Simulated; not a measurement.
Ba2+, configuration [Kr] 4d9.5 5s2 5p6 5d0.5 (fractional occupations, a model configuration).

Calculated with a radial shooting solver on a logarithmic mesh with Libxc functionals: Dirac Kohn-Sham, PBE, spin-unpolarised, spherical densities, finite nucleus; open shells are shared between the two j in proportion to 2j + 1; Fermi nuclear charge, rms radius 4.8378 fm.

Energy parts (hartree):
| part | energy |
|---|---|
| total | -8136.7497 |
| kinetic | 8685.6248 |
| electron-nucleus | -19752.5780 |
| Hartree | 3127.7660 |
| exchange-correlation | -197.5625 |

Orbitals (lengths in bohr, moments of r in powers of bohr; r(max) is where P^2 peaks; r(90%) holds 90 % of the orbital's charge):
orbital	occ.	eigenvalue (hartree)	r(90%)	<1/r>	<r^2>	r(max)
1s1/2	2	-1368.762	0.0461	60.70	0.0008885	0.01642
2s1/2	2	-216.8896	0.170	14.25	0.01415	0.09302
2p1/2	2	-204.3526	0.151	14.23	0.01041	0.07107
2p3/2	4	-190.3244	0.159	12.99	0.01168	0.07614
3s1/2	2	-46.34965	0.429	5.121	0.09729	0.2665
3p1/2	2	-41.08746	0.423	5.033	0.09209	0.2531
3p3/2	4	-38.37490	0.440	4.725	0.09982	0.2642
3d3/2	4	-29.14373	0.414	4.586	0.08256	0.2133
3d5/2	6	-28.56538	0.419	4.507	0.08477	0.2164
4s1/2	2	-9.62911	0.966	2.108	0.5098	0.6247
4p1/2	2	-7.71145	1.01	2.004	0.5485	0.6365
4p3/2	4	-7.14147	1.05	1.905	0.5914	0.6604
4d3/2	3.8	-4.00410	1.19	1.683	0.7209	0.6884
4d5/2	5.7	-3.90631	1.20	1.659	0.7385	0.6963
5s1/2	2	-1.77157	2.31	0.8247	2.898	1.455
5p1/2	2	-1.25853	2.62	0.7276	3.671	1.597
5p3/2	4	-1.17587	2.73	0.6936	3.984	1.661
4f5/2	0	-0.51384	2.25	1.062	2.178	0.7881
5d3/2	0.2	-0.51290	4.06	0.4782	8.323	2.211
4f7/2	0	-0.50580	2.27	1.053	2.226	0.7932
5d5/2	0.3	-0.50516	4.12	0.4715	8.538	2.241
6s1/2	0	-0.47482	5.50	0.3292	16.71	3.554
6p1/2	0	-0.35922	6.44	0.2806	22.85	4.149
6p3/2	0	-0.34622	6.64	0.2717	24.29	4.291

The highest occupied level is 5d5/2 at -13.746 eV. The configuration is held as typed, so some empty levels lie below it. The electron density at the nucleus is 3.228e+05 e/bohr^3. Summed over all electrons, <r^2> = 46.45 bohr^2, which gives a Langevin (diamagnetic) susceptibility term of -36.8 x 10^-6 cm^3/mol. The density falls to 0.001 e/bohr^3 at r = 3.86 bohr.

Timing: the calculation behind this took 0.15 s of wall time on one thread (processor not recorded).
